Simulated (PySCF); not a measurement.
# ¹⁹F chemical shifts

- geometry: GFN2-xTB
- shieldings: GIAO PBE0/pcSseg-1
- code: PySCF 2.14.0 with density-fitted response routines
- single conformer, fast rotation and ring inversion assumed for equivalent nuclei, no solvent model, non-relativistic

Shieldings were converted by a linear fit to measured shifts: ¹⁹F (scatter 6.0 ppm rms, 7.0 ppm with the 5 outliers that the fit left out vs CFCl3, solution or neat liquid, with a term for F on sp3 carbon). Occasional misses reach two or three times the rms, and more in compound classes unlike the fitted ones.

Give the ¹⁹F shifts of `CC(=O)O/C=C(/F)CC(F)(F)F`, `O=[S@]1C[C@@H](C#CCF)C1`, `CC(=O)CSC1=C(F)C1`, `FC(F)=C(F)[C@H]1CC=NC1`.

Results:


```tsv
compound	environment	δ (ppm)
[CH3:1][C:2](=[O:3])[O:4]/[CH:5]=[C:6](/[F:7])[CH2:8][C:9]([F:10])([F:11])[F:12]	F10/11/12: fluorine of a CF3 group (×3)	-66.5
[CH3:1][C:2](=[O:3])[O:4]/[CH:5]=[C:6](/[F:7])[CH2:8][C:9]([F:10])([F:11])[F:12]	F7: vinylic fluorine	-142.5
O=[S@]1C[C@@H](C#CCF)C1	fluorine on an sp3 carbon	-216.1
CC(=O)CSC1=C(F)C1	vinylic fluorine	-151.8
[F:1][C:2]([F:3])=[C:4]([F:5])[C@H:6]1[CH2:7][CH:8]=[N:9][CH2:10]1	F1: vinylic fluorine	-104.0
[F:1][C:2]([F:3])=[C:4]([F:5])[C@H:6]1[CH2:7][CH:8]=[N:9][CH2:10]1	F3: vinylic fluorine	-124.6
[F:1][C:2]([F:3])=[C:4]([F:5])[C@H:6]1[CH2:7][CH:8]=[N:9][CH2:10]1	F5: vinylic fluorine	-189.8
```

Cost: 4 timed runs behind this (PBE0/pcSseg-1 NMR shielding; inputs of 16 to 18 atoms) took 29 to 39 s of wall time each, on one thread of Arm Neoverse V1 or Arm Neoverse V2 (where recorded). Some hosts were shared, so the times are rough.
